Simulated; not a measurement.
Reaction (ligand exchange at the Sn–O bond): `[F][SnH]([Cl])[O]C(F)(F)F` + `CCNC` → `CC[N](C)[SnH]([F])[Cl]` + `OC(F)(F)F`

Gas-phase electronic energies from the program, PBE0-D4/def2-TZVP geometries. CCSD(T)/CBS is the MP2 limit (def2-TZVPP, def2-QZVPP) plus CCSD(T) − MP2 in def2-TZVPP, frozen cores. DFT in def2-TZVPP. def2 core potentials past Kr. For Sn outer-core shells are correlated without core-valence functions, which leaves a few kJ/mol of doubt a bond. One conformer a species, not always the lowest.

Question: Is it downhill or uphill in electronic energy at CCSD(T)/CBS, and by how much? (Estimate.)

Answer: The calculation gave: Uphill: ΔE = +14.3 kJ/mol.

Question: What do these levels give: ωB97X-V, ωB97M-V, B2PLYP, r2SCAN, PBE0, HF/def2-TZVPP, SCS-MP2/def2-TZVPP, CCSD/def2-TZVPP, CCSD(T)/def2-TZVPP, HF/def2-QZVPP, SCS-MP2/def2-QZVPP, MP2/CBS(def2)? (Estimate.)

Answer: the program gave: ωB97X-V 23.9, ωB97M-V 21.5, B2PLYP 24.3, r2SCAN 22.9, PBE0 22.3, HF/def2-TZVPP 41.3, SCS-MP2/def2-TZVPP 16.4, CCSD/def2-TZVPP 18.9, CCSD(T)/def2-TZVPP 15.4, HF/def2-QZVPP 43.6, SCS-MP2/def2-QZVPP 16.7, MP2/CBS(def2) 8.2 kJ/mol.

Largest T1 diagnostic among the species: 0.013.

The D4 term adds −9.4 kJ/mol with B3LYP and −5.4 kJ/mol with PBE0; it sums over pairs of atoms, weighted by their polarisabilities, and B3LYP, whose exchange is more repulsive, gets the larger term. In def2-TZVPP, CCSD(T) changes the Hartree–Fock value by −25.8 kJ/mol (the triples alone add −3.5 kJ/mol) and MP2 changes it by −32.0 kJ/mol.

B3LYP here is the variant with VWN-RPA as its local correlation; programs differ in this.

Wall times of runs on species here (6 to 16 atoms): PBE0-D4/def2-TZVPP single point (4 runs), 1.6 to 6.5 s each on 2 to 4 threads, plus one NVIDIA H100 GPU for 2 of the runs; PBE0-D4/def2-TZVP vibrational analysis (3 runs), 60 s to 2.6 min each on 2 to 4 threads, plus one NVIDIA H100 GPU for one of the runs. The processor was AMD EPYC 7R13 (where recorded). Some hosts and some GPUs were shared, and the program was a development build.
